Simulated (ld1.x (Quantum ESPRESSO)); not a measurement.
Scattering properties, TM potential for promethium

promethium (Pm), norm-conserving Troullier–Martins (Kleinman–Bylander form), made with ld1.x (Quantum ESPRESSO) 7.5 (PBEsol, scalar-relativistic). Core [Kr] 4d10 5s2, reference 4f4.5 5p6 5d0.5 6s2 6p0. Waves: 6s (bound): rc 3.30 bohr; 5p (bound): rc 2.40 bohr; 5d (bound): rc 2.25 bohr; 4f (bound): rc 1.40 bohr. Local part: all-electron potential smoothed inside 2.00 bohr (lloc = -1). Core correction: Bessel-smoothed model core inside 0.75 bohr.

The phase is arctan(r·u′/u) with u = r·R(r), unwrapped; energies in Ry, scanned from -4 to 5 Ry. A pole is an energy at which the radial function vanishes at the test radius. The pseudo phase is shifted by a multiple of π to meet the all-electron one at the reference energy, and phase errors are pseudo minus all-electron; the curves can meet again beyond the range given. Levels narrower than the energy grid can be missing from the lists of poles.

```
channel  radius (bohr)  reference energy (Ry)  poles, all-electron  poles, pseudo  unbroken range about the reference energy with phases within 0.05 rad  phase error 1 Ry above the reference energy (rad)
      s           3.61                  -0.28          -3.19, 1.08     0.79, 2.43                                                            -3.1 to 0.7                                             -0.053
      p           3.61                  -1.76          -1.72, 1.98    -1.72, 1.84                                                              below 0.1                                             -0.001
      d           3.61                  -0.17           0.20, 3.63     0.20, 3.51                                                              below 1.5                                             -0.003
      f           3.61                  -0.35          -0.33, 2.25    -0.33, 2.35                                                              below 0.9                                             +0.016
```

Note: ghost state, extra bound levels that the all-electron valence spectrum of the same l lacks: s at -72.0 eV. A true bound ghost makes a file unfit for plane-wave use.

Phases in the d channel:

| E (Ry) | all-electron | pseudo |
| --- | --- | --- |
| -4.00 | 1.430 | 1.430 |
| -3.52 | 1.420 | 1.420 |
| -3.04 | 1.408 | 1.408 |
| -2.56 | 1.392 | 1.392 |
| -2.08 | 1.370 | 1.370 |
| -1.60 | 1.337 | 1.337 |
| -1.12 | 1.277 | 1.277 |
| -0.64 | 1.107 | 1.106 |
| -0.16 | -0.869 | -0.869 |
| 0.32 | -1.637 | -1.637 |
| 0.80 | -1.823 | -1.825 |
| 1.28 | -2.152 | -2.171 |
| 1.76 | -3.636 | -3.720 |
| 2.24 | -4.408 | -4.431 |
| 2.72 | -4.584 | -4.597 |
| 3.20 | -4.664 | -4.676 |
| 3.68 | -4.717 | -4.730 |
| 4.16 | -4.762 | -4.781 |
| 4.64 | -4.811 | -4.846 |

Cost: the run behind this took 4.4 s (wall time) on one thread (processor not recorded).
